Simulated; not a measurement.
Reactions of ClF₂ISi (`F[Si](F)(Cl)I`).

Isolated molecules relaxed with PBE0-D4/def2-TZVP; ΔE leaves out vibrations. CCSD(T)/CBS adds triple-zeta CCSD(T) − MP2 to the extrapolated MP2 energy (def2 sets, frozen cores). This one scheme is used for every species. Functionals use def2-TZVPP. B3LYP here is the variant with VWN-RPA as its local correlation; programs differ in this. def2 core potentials past Kr. For I outer-core shells are correlated without core-valence functions, which leaves a few kJ/mol of doubt a bond. Each species was taken in one conformer, which may not be the lowest.

| reaction | PBE-D4 (kJ/mol) | PBE0-D4 (kJ/mol) | CCSD/CBS(def2) (kJ/mol) | B3LYP-D4 (kJ/mol) | CCSD(T)/CBS(def2) (kJ/mol) |
| --- | --- | --- | --- | --- | --- |
| `F[Si](F)(Cl)I` + NH₃ → `N[Si](F)(F)Cl` + HI | 9 | 4 | -2 | -2 | 2 |
| `F[Si](F)(Cl)I` + `IC1C=C1` → `F[Si](F)(I)I` + `ClC1C=C1` | 26 | 26 | 31 | 31 | 32 |
| `F[Si](F)(Cl)I` + `S[SiH2]Cl` → `F[Si](F)(Cl)S[SiH2]Cl` + HI | 10 | 10 | 15 | 8 | 14 |
| `F[Si](F)(Cl)I` + HCl → `F[Si](F)(Cl)Cl` + HI | -16 | -18 | -20 | -21 | -19 |

Largest T1 diagnostic: 0.011, for `F[Si](F)(Cl)S[SiH2]Cl`.

Wall times of runs on species here: PBE0-D4/def2-TZVP vibrational analysis (9 runs), 1.5 s to 3 min each. They ran on 2 to 4 threads of AMD EPYC 7R13 or Arm Neoverse V1 (where recorded), plus one NVIDIA H100 GPU for one of the runs. Some shared hosts and GPUs; development build.
